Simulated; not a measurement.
Input (r2SCANh/def2-TZVPD) for AgCl in its triplet state (the ground state is a singlet), as a single point at a B3LYP-D3(BJ)/def2-TZVP geometry. The lowest unrestricted solution found breaks the molecule's axial symmetry, so the dipole component across the bond belongs to that solution and is not a property of the molecule:

Input:
```yaml
crystal:
  periodic: [false, false, false]
  atoms:
    - {symbol: Ag, position_ang: [-0.00000000, -0.00000000, -0.67107165]}
    - {symbol: Cl, position_ang: [0.00000000, 0.00000000, 1.85531575]}
basis:
  gaussian:
    orbitals: def2-TZVPD
hamiltonian:
  xc: {name: r2SCANh}
magnetization: {spin_polarized: true, initial_magnetization: 2}
output: {forces: true}
```

End of the output:

```
integrals: 0.03 GiB planned
633 factors; their error is unknown
mean field: 0.35 GiB planned
mean field evaluation 1: about -16518.7718 eV, gradient 2.4e1 eV
mean field evaluation 2: about -16503.3120 eV, gradient 7.0e1 eV
mean field evaluation 4: about -16520.6022 eV, gradient 5.6e0 eV
mean field evaluation 8: about -16520.7413 eV, gradient 9.6e-2 eV
mean field evaluation 16: about -16520.7626 eV, gradient 2.0e-4 eV
mean field evaluation 32: about -16520.8379 eV, gradient 1.9e-5 eV
mean field evaluation 64: about -16518.6618 eV, gradient 2.0e-3 eV
mean field evaluation 96: about -16520.7626 eV, gradient 1.2e-6 eV
mean field evaluation 128: about -16518.9166 eV, gradient 3.4e0 eV
mean field -16520.83790277 eV, -607.1295947006 hartree, gradient 3.8e-6 eV, S^2 2.007365; 13 other end points of the search recorded, 0 dependent functions left out
the calculation of the forces begins
reference -16520.83792685 eV, -607.1295955856 hartree; 19, 17 occupied and 67, 69 virtual orbitals, 633 factors
Total energy: -16520.83792685 eV, -607.1295955856 hartree
Atom 0 at    -0.000000    -0.000000    -0.671072 Å, force     0.000001     0.000000     0.355403 eV/Å
Atom 1 at     0.000000     0.000000     1.855316 Å, force    -0.000001    -0.000000    -0.355403 eV/Å
Dipole moment:    -0.016638    -0.000000    -0.115776 e Å
```
